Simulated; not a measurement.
Born–Oppenheimer molecular dynamics of C$_{2}$H$_{6}$SSi$_{2}$ (11 atoms, charge 0, multiplicity 1). It starts from a relaxed structure.

Level of theory: RKS B3LYP-D4/STO-3G.

```yaml
ensemble: NVT, Langevin thermostat
time_step: 0.5 fs
steps_asked: 166
set_temperature: 400 K
friction: 0.01 /fs
seed: 129455
```

First frame:

```xyz
11
Properties=species:S:1:pos:R:3
C -0.906 1.935 0.512
C -0.381 0.806 0.012
Si 0.331 -0.704 0.899
Si 0.681 -1.430 -1.202
S -0.222 0.458 -1.756
H -0.978 2.107 1.593
H -1.292 2.745 -0.120
H -0.636 -1.415 1.708
H 1.486 -0.407 1.722
H 2.044 -1.571 -1.673
H -0.061 -2.581 -1.675
```

Question: What does the run give?

Answer: All steps were run.

| Quantity | Value |
| --- | --- |
| steps done | 166 |
| time covered | 83 fs |
| mean temperature over the second half | 309 K |
| spread of the potential energy over the second half | 5.5 meV per atom |
| mean potential energy of the second half above the start | 36.1 meV per atom |

The mean temperature of the second half is 23 % below the set value. A run of 0.083 ps of so small a system gives no equilibrium averages. Limits of this set-up: minimal basis.

Question: What happens to the structure?

Answer: The same pairs are bonded in the first frame and the last. Pairs count as bonded within 1.25 times the sum of covalent radii (0.12 Å more for H–H). Another seed would give other details.

Question: How do temperature and energy run in time?

Answer: 
```csv
time (fs),T (K),potential energy less start (eV)
0.0,364,0.000
2.5,279,0.137
5.0,213,0.239
7.5,175,0.360
10.0,161,0.388
12.5,161,0.447
15.0,237,0.342
17.5,221,0.376
20.0,298,0.293
22.5,224,0.399
25.0,310,0.254
27.5,306,0.310
30.0,329,0.273
32.5,292,0.370
35.0,379,0.269
37.5,269,0.383
40.0,295,0.319
42.5,282,0.393
45.0,295,0.363
47.5,185,0.542
50.0,297,0.466
52.5,318,0.437
55.0,417,0.338
57.5,365,0.435
60.0,368,0.353
62.5,337,0.381
65.0,350,0.337
67.5,324,0.392
70.0,393,0.266
72.5,300,0.383
75.0,300,0.379
77.5,184,0.516
80.0,254,0.387
82.5,253,0.394
```

The run took 4.8 min on 1 thread of Arm Neoverse V2 (shared host), peak memory 0.096 GiB.
